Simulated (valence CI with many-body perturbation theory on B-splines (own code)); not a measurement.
Values are calculated unless marked as measured or tabulated.
Lv LXVI: what each term of the Hamiltonian does

Level of theory: valence CI with perturbative core correlation (CI+MBPT): five valence electrons over a frozen Dirac-Fock core [Kr] 4d10, a basis of 7 s, 7 p, 7 d, 7 f, 4 g, 2 h functions for each j, with the one-electron correlation potential Σ1, the two-electron term Σ2, the three-electron term Σ3, Breit, model QED; selected CI, second order for the rest, scaled by the run's own slope (own B-spline code, finite nucleus).

No measured spectrum was set against this ion. As an estimate, large intervals hold to a few tenths of a per cent, small ones and those within an open d or f shell to about a per cent. Among the levels kept, up to 430 cm⁻¹ of a level comes from second order outside the variational space, and about a tenth of that is noise between levels of different J, which matters for small intervals. Only levels of the ground parity were solved; by the run's estimate the other parity begins above the list, which can be wrong where configurations are misplaced. The start configuration was taken from a lighter ion of the sequence.

Each rung adds one term. CI alone is the Dirac-Coulomb CI over the frozen core; QED comes last and gives the full result, which names the levels. Energies are above (4f5/2^5) J=5/2 on the same rung, in eV.

Levels are named by their leading jj configuration (3d3/2^4 stands for four electrons in 3d with j = 3/2), which in mixed levels can hold well under half, so a name can repeat and another be missing. Letters in brackets count levels of one name in rising energy.

```tsv
Level	CI alone
(4f5/2^4 4f7/2) J=7/2 [a]	47.03
(4f5/2^4 4f7/2) J=5/2 [a]	48.84
(4f5/2^4 4f7/2) J=3/2 [a]	49.91
(4f5/2^4 4f7/2) J=1/2	53.04
(4f5/2^4 4f7/2) J=15/2	54.97
(4f5/2^4 4f7/2) J=9/2 [a]	56.07
(4f5/2^4 4f7/2) J=11/2 [a]	58.04
(4f5/2^4 4f7/2) J=13/2	59.49
(4f5/2^4 4f7/2) J=7/2 [b]	61.89
(4f5/2^4 4f7/2) J=9/2 [b]	65.70
(4f5/2^4 4f7/2) J=5/2 [b]	67.28
(4f5/2^4 4f7/2) J=11/2 [b]	70.27
(4f5/2^4 4f7/2) J=3/2 [b]	70.26
(4f5/2^4 4f7/2) J=7/2 [c]	85.79
(4f5/2^3 4f7/2^2) J=9/2 [a]	98.23
(4f5/2^3 4f7/2^2) J=5/2 [a]	100.08
```

(1) What do these energies become with core correlation, Breit and QED?

(2) How does the ionisation energy move along the ladder, and which term matters most?

## Answers

(1) (4f5/2^4 4f7/2) J=7/2 [a] 46.77 (-0.261); (4f5/2^4 4f7/2) J=5/2 [a] 48.61 (-0.224); (4f5/2^4 4f7/2) J=3/2 [a] 49.76 (-0.152); (4f5/2^4 4f7/2) J=1/2 52.68 (-0.360); (4f5/2^4 4f7/2) J=15/2 52.77 (-2.198); (4f5/2^4 4f7/2) J=9/2 [a] 54.97 (-1.108); (4f5/2^4 4f7/2) J=11/2 [a] 56.58 (-1.456); (4f5/2^4 4f7/2) J=13/2 57.47 (-2.019); (4f5/2^4 4f7/2) J=7/2 [b] 60.81 (-1.082); (4f5/2^4 4f7/2) J=9/2 [b] 64.22 (-1.481); (4f5/2^4 4f7/2) J=5/2 [b] 66.43 (-0.857); (4f5/2^4 4f7/2) J=11/2 [b] 68.54 (-1.738); (4f5/2^4 4f7/2) J=3/2 [b] 69.31 (-0.948); (4f5/2^4 4f7/2) J=7/2 [c] 84.47 (-1.324); (4f5/2^3 4f7/2^2) J=9/2 [a] 97.53 (-0.697); (4f5/2^3 4f7/2^2) J=5/2 [a] 99.62 (-0.465).

(2) CI alone 4417.8, + Σ1 4421.8, + Σ2 4437.5, + Σ3 4437.6, + Breit 4434.1, + QED 4434.5 eV. The largest step is Σ2, 15.7 eV.

The calculation behind this took 7.5 min (wall time) on one thread of Intel Xeon at 2.3 GHz. The host was shared with other jobs.
